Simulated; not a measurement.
Q: These are the eigenvalues of the occupied orbitals of an atom or ion with whole-number occupations (eV). Method: non-relativistic Kohn-Sham, PBE, spin-polarised, spherical densities, point nucleus; computed with a radial shooting solver on a logarithmic mesh with Libxc functionals.

| orbital | eigenvalue |
|---|---|
| 1s up | -85185.86 |
| 1s down | -85185.81 |
| 2s up | -14508.55 |
| 2s down | -14508.54 |
| 2p up | -13993.64 |
| 2p down | -13993.61 |
| 3s up | -3542.563 |
| 3s down | -3542.537 |
| 3p up | -3295.459 |
| 3p down | -3295.426 |
| 3d up | -2834.127 |
| 3d down | -2834.097 |
| 4s up | -842.1077 |
| 4s down | -842.0579 |
| 4p up | -731.8742 |
| 4p down | -731.8203 |
| 4d up | -527.6777 |
| 4d down | -527.6206 |
| 4f up | -248.7618 |
| 4f down | -248.7006 |
| 5s up | -177.9858 |
| 5s down | -177.8368 |
| 5p up | -139.0772 |
| 5p down | -138.9143 |
| 5d up | -74.0287 |
| 5d down | -73.7276 |
| 6s up | -42.2426 |
| 6s down | -40.5503 |
| 6p up | -32.5742 |

Which element is it, and in what charge state? The configuration may be excited. Open shells, if any, are filled with parallel spins first.

A: Z = 85, astatine, charge +3: At3+ in [Hg] 6p2. The list shows which subshells hold electrons but not how many an open one holds; the 1s level, -3130.5 hartree, gives Z - s = 79.1 by -(Z - s)^2/2, which with screening narrows Z to a few neighbours, and the depths of the outer levels then fix element, charge and occupations together.

Time and hardware: the calculation behind this took 0.38 s (wall time) on one thread (processor not recorded).
